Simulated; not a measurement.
Program: an electronic-structure code.

Input file:

```yaml
crystal:
  periodic: [false, false, false]
  atoms:
    - { symbol: C, position_ang: [-0.881813, 0.872387, -0.067001] }
    - { symbol: O, position_ang: [-0.445328, -0.386105, -0.359142] }
    - { symbol: B, position_ang: [0.760632, -0.873801, 0.07135] }
    - { symbol: F, position_ang: [1.051239, -2.133059, -0.258925] }
    - { symbol: H, position_ang: [-1.79748, 1.174715, -0.572099] }
    - { symbol: H, position_ang: [-0.222256, 1.558869, 0.469056] }
    - { symbol: H, position_ang: [1.534996, -0.213005, 0.716761] }
magnetization:
  spin_polarized: true
  initial_magnetization: 1
basis:
  gaussian: { orbitals: "6-31G*" }
hamiltonian:
  xc: pbe
  dispersion: d4
neb:
  order_check: false
  images: 0
  f_tol: 0.05
  max_iterations: 8
  final_atoms:
    - { symbol: C, position_ang: [-0.97453999, 0.7223061, -0.19440746] }
    - { symbol: O, position_ang: [0.34834718, 0.61049508, 0.11655929] }
    - { symbol: B, position_ang: [1.01174464, -0.58625487, 0.20939905] }
    - { symbol: F, position_ang: [0.3645292, -1.74011091, -0.01114522] }
    - { symbol: H, position_ang: [-1.3595576, 1.73933791, -0.22974804] }
    - { symbol: H, position_ang: [-1.5676574, -0.17315948, -0.38301874] }
    - { symbol: H, position_ang: [2.17712397, -0.57261283, 0.49236111] }
  initial_path:
    images:
      - { positions_ang: [[-0.881813, 0.872387, -0.067001], [-0.445328, -0.386105, -0.359142], [0.760632, -0.873801, 0.07135], [1.051239, -2.133059, -0.258925], [-1.79748, 1.174715, -0.572099], [-0.222256, 1.558869, 0.469056], [1.534996, -0.213005, 0.716761]] }
      - { positions_ang: [[-0.86845047, 0.87044613, -0.11577602], [-0.46430717, -0.37601002, -0.18423448], [0.7497219, -0.87410767, 0.14679722], [1.10334225, -1.9073581, -0.4387435], [-1.8290479, 1.14314331, -0.46744136], [-0.1784058, 1.57145545, 0.15909797], [1.48713719, -0.4275681, 0.90030017]] }
      - { positions_ang: [[-0.85508794, 0.86850525, -0.16455103], [-0.48328634, -0.36591504, -0.00932696], [0.7388118, -0.87441434, 0.22224443], [1.1554455, -1.68165719, -0.61856201], [-1.86061581, 1.11157162, -0.36278372], [-0.13455559, 1.5840419, -0.15086006], [1.43927838, -0.64213121, 1.08383934]] }
      - { positions_ang: [[-0.84172541, 0.86656438, -0.21332605], [-0.5022655, -0.35582006, 0.16558057], [0.72790169, -0.87472101, 0.29769165], [1.20754875, -1.45595629, -0.79838051], [-1.89218371, 1.07999994, -0.25812608], [-0.09070539, 1.59662835, -0.46081809], [1.39141957, -0.85669431, 1.26737851]] }
      - { positions_ang: [[-0.88599694, 0.81847828, -0.20701985], [-0.21872794, -0.03371501, 0.14924014], [0.82251601, -0.77856563, 0.26826078], [0.92654223, -1.55067449, -0.53596875], [-1.71464168, 1.29977926, -0.24866674], [-0.58302273, 1.00669907, -0.43488497], [1.65332104, -0.76200049, 1.00903938]] }
      - { positions_ang: [[-0.93026846, 0.77039219, -0.20071366], [0.06480962, 0.28839004, 0.13289972], [0.91713033, -0.68241025, 0.23882991], [0.64553572, -1.6453927, -0.27355698], [-1.53709964, 1.51955858, -0.23920739], [-1.07534007, 0.4167698, -0.40895185], [1.9152225, -0.66730666, 0.75070025]] }
      - { positions_ang: [[-0.97453999, 0.7223061, -0.19440746], [0.34834718, 0.61049508, 0.11655929], [1.01174464, -0.58625487, 0.20939905], [0.3645292, -1.74011091, -0.01114522], [-1.3595576, 1.73933791, -0.22974804], [-1.5676574, -0.17315948, -0.38301874], [2.17712397, -0.57261283, 0.49236111]] }
```

Command:

```bash
$ dft run input.yaml --threads 1 --pin off --max-ram 2048MiB --backend cpu --events-out ev --progress --plain --runs-dir out
```

Problem. Does this input run?

Solution. The input was rejected before any iteration.

```
Error: 2 input errors — fix all and re-run
  1. invalid value for `neb.images`: must be ≥ 1; got 0
  2. invalid value for `neb.initial_path`: its number of entries is 7 where neb.images is 0 — a listed band holds both endpoints and every movable image in path order, neb.images + 2 = 2 entries, and is never re-spaced: set neb.images to 5, or list 2 entries
```

The PBE-D4/6-31G* path search behind this (7 atoms in its input) lasted 0.03 s of wall time on one thread of Arm Neoverse V1. The host was shared, so the time is rough. The program was a development build.
